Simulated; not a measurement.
The actinium anion Ac- inside a hard spherical wall (all orbitals vanish at R), configuration held at [Rn] 6d2 7s2 and not refilled when levels cross. All-electron calculation, scalar-relativistic Kohn-Sham, PBEsol, spin-polarised, spherical densities, finite nucleus; open shells are filled with parallel spins first (spin-orbit coupling, left out, can overturn this in heavy ions); Fermi nuclear charge, rms radius 5.6697 fm. Program: a radial shooting solver on a logarithmic mesh with Libxc functionals. Eigenvalues in eV for spin up, with the zero of energy where the potential of the charges vanishes at infinity; a dash marks a level that is unbound or too diffuse for the functional's potential to be trusted. A positive occupied level is held by the wall or, in an anion where self-interaction has pushed it up, behind a barrier. The pressure on the wall is -dE/dV.

R (bohr)	E (hartree)	kinetic (hartree)	e(6s)	e(6p)	e(7s)	e(6d)	e(7p, empty)	e(7d, empty)	pressure (GPa)
20	-25685.0679	29779.957	-35.865	-15.580	-0.287	1.615	1.652	2.472	0.00122
15	-25685.0659	29779.960	-35.595	-15.317	-0.109	1.829	1.959	3.622	0.00881
8	-25684.9920	29780.274	-33.014	-12.843	1.809	3.949	5.072	11.120	1.83
3.5	-25681.2179	29794.393	-13.456	6.135	41.278	29.107	59.531	88.534	965
2.5	-25667.7383	29840.126	17.077	43.389	136.09	82.502	171.99	222.37	11200
2	-25640.4139	29927.030	68.439	108.40	284.50	168.39	339.05	408.56	54300

Time and hardware: 6 timed runs behind this took 0.32 to 0.45 s of wall time each (median 0.41 s), on one thread (processor not recorded).
